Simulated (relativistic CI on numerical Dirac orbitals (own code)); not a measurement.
Line list: Electric-dipole lines, Sg104+

Method of calculation: Dirac-Coulomb-Breit CI, KLI orbitals optimised for each configuration, model QED, unscaled Slater integrals (own radial code, finite nucleus).

Configurations in the expansion: 1s², 1s2s, 1s2p, 1s3s, 1s3p, 1s3d, 1s4s, 1s4p, 1s4d, 1s4f, 1s5s, 1s5p, 1s5d, 1s5f, 1s5g, 1s6s, 1s6p, 1s6d, 2s². Levels of other configurations are missing.

```tsv
λ vac (Å)	Lower	Upper	A (s⁻¹)	E lower (10³ cm⁻¹)	E upper (10³ cm⁻¹)
0.4070	1s2p ³P°1 [3]	1s3d ³D2 [13]	8.27e+15	1087473	1333146
0.5620	1s2p ³P°2 [6]	1s3d ³D3 [16]	7.66e+15	1160117	1338051
0.5637	1s2p ¹P°1 [7]	1s3d ¹D2 [17]	6.87e+15	1160711	1338109
1.3604	1s2s ³S1 [2]	1s2p ³P°2 [6]	4.81e+14	1086610	1160117
1.5539	1s3p ³P°2 [12]	1s4d ³D3 [27]	8.35e+14	1333109	1397461
1.5549	1s3d ³D2 [13]	1s4f ³F°3 [26]	1.68e+15	1333146	1397459
1.5569	1s3d ³D1 [14]	1s4f ³F°2 [28]	1.51e+15	1333248	1397476
1.6561	1s3d ³D3 [16]	1s4f ³F°4 [30]	1.66e+15	1338051	1398434
1.6574	1s3d ¹D2 [17]	1s4f ¹F°3 [31]	1.58e+15	1338109	1398446
3.3405	1s4p ³P°2 [22]	1s5d ³D3 [41]	1.69e+14	1395348	1425283
3.3427	1s4d ³D2 [23]	1s5f ³F°3 [40]	2.99e+14	1395366	1425282
3.3466	1s4d ³D1 [24]	1s5f ³F°2 [42]	2.69e+14	1395410	1425291
3.5304	1s4f ³F°3 [26]	1s5g ³G4 [44]	5.14e+14	1397459	1425784
3.5306	1s4d ³D3 [27]	1s5f ³F°4 [45]	3.14e+14	1397461	1425785
3.5320	1s4f ³F°2 [28]	1s5g ³G3 [46]	4.90e+14	1397476	1425789
3.5331	1s4d ¹D2 [29]	1s5f ¹F°3 [47]	2.99e+14	1397487	1425791
3.6175	1s4f ³F°4 [30]	1s5g ³G5 [48]	5.16e+14	1398434	1426077
3.6186	1s4f ¹F°3 [31]	1s5g ¹G4 [49]	5.01e+14	1398446	1426081
4.5780	1s3s ³S1 [8]	1s3p ³P°2 [12]	7.89e+13	1311265	1333109
11.074	1s4s ³S1 [18]	1s4p ³P°2 [22]	1.92e+13	1386318	1395348
```

Terms are leading LS components. Brackets give the number of a level in order of energy, since labels repeat. The list gives strong lines, with weight on those to low levels, without lines whose two gauges differ by over a factor of 2.5, among the lowest 59 of 60 levels, so that lines to higher ones, which can be the strongest, are missing. Levels whose partners in the same complex of configurations lie outside the list can be far off, and so can their lines. Rates are taken at the computed energies, electric ones in the length gauge.

At this charge energies of transitions that change n are usually good to better than 1 %, and those within a shell (Δn = 0) to a few per cent.

LS names give the leading component of a level, which can be under half, so a name can repeat, a term be missing and a line seem to break the LS rules.

Timing: a run of the calculation behind this took 1.5 s of wall time on one thread (processor not recorded).
